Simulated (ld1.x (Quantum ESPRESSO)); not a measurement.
## Pseudopotential generation for thorium: PAW, LDA (PZ), scalar-relativistic.

- Element: Th (Z = 90)
- Generator: ld1.x (Quantum ESPRESSO) 7.5
- Type: PAW
- Functional: LDA (PZ)
- Relativity: scalar-relativistic
- Frozen core: [Xe] 4f14 5d10
- Valence charge: 12
- Reference configuration: 5f0 6s2 6p6 6d2 7s1.5 7p0 (charge +0.5)
- Partial waves: 6s (bound): rcut 1.95, rcutus 2.60 bohr; 7s (bound): rcut 1.95, rcutus 2.60 bohr; 6p (bound): rcut 2.75, rcutus 3.15 bohr; 7p (bound, empty): rcut 2.75, rcutus 3.15 bohr; 6d (bound): rcut 3.55, rcutus 3.80 bohr; 6d channel at 2.2 Ry: rcut 3.55, rcutus 3.80 bohr; 5f (bound, empty): rcut 1.40, rcutus 1.75 bohr; 5f channel at 1.3 Ry: rcut 1.40, rcutus 1.75 bohr
- Local potential: all-electron potential smoothed inside 1.65 bohr (lloc = -1)
- Core correction: Bessel-smoothed model core, default radius (core density twice the valence density)
- Augmentation charge: PSQ, inside the norm-conserving radii

Poles of the logarithmic derivatives, all-electron (AE) and pseudo (PS). s: poles at -3.6, 0.3, 4.2 (AE) and -3.6, 0.3, 4.3 (PS) Ry. p: poles at -1.9, 1.2 (AE) and -1.9, 0.3, 2.9 (PS) Ry. d: poles at -0.2, 2.8 (AE) and -0.2, 2.7, 4.1 (PS) Ry. f: poles at -0.5, 1.7 (AE) and -0.5, 1.7 (PS) Ry. Test radius 4.08 bohr.

* Ghost test: ghost state, extra bound levels that the all-electron valence spectrum of the same l lacks: s at -96.9 eV (p not tested); a true bound ghost makes a file unfit for plane-wave use (spherical-Bessel basis up to 400 Ry, 20 bohr box)
* Configuration tests: test run stopped at test 3 of 9 (negative rho)
* Lowest eigenvalue of the overlap operator: -0.27 (p channel); it is negative, so in a basis up to 400 Ry S is not positive definite and the file is unfit for use
* Density cutoff estimated by the generator: 300 Ry

Note: ghost state, extra bound levels that the all-electron valence spectrum of the same l lacks: s at -96.9 eV (p not tested). A true bound ghost makes a file unfit for plane-wave use. Its overlap operator is not positive definite in a basis up to 400 Ry (lowest eigenvalue p -0.27), so the file is unfit for use: the generalised eigenproblem breaks down once the basis is large enough, and its test numbers describe a broken file.

Cost: the run behind this took 3.2 s of wall time on one thread (processor not recorded).
